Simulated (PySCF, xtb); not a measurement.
C₅H₆N, SMILES c1ccc[nH+]c1, charge +1.

Harmonic wavenumbers (cm⁻¹) from xtb with GFN2-xTB at its own minimum, in rising order: 341, 360, 578, 599, 655, 715, 841, 878, 918, 934, 952, 972, 1067, 1079, 1082, 1158, 1185, 1230, 1273, 1335, 1416, 1448, 1562, 1571, 3094, 3095, 3102, 3116, 3119, 3319.

Task: What does PySCF with PBE-D3(BJ)/def2-SVP give at its own minimum? (An estimate is asked for; the answer gives what the named calculation found.)

Result: 380, 392, 601, 626, 662, 727, 834, 850, 959, 975, 1000, 1018, 1019, 1050, 1055, 1149, 1180, 1261, 1339, 1394, 1466, 1522, 1611, 1637, 3146, 3162, 3163, 3171, 3173, 3466. Paired by order, the mean absolute difference is 43 cm⁻¹ and the zero-point energies are 61.5 and 62.9 kcal/mol.
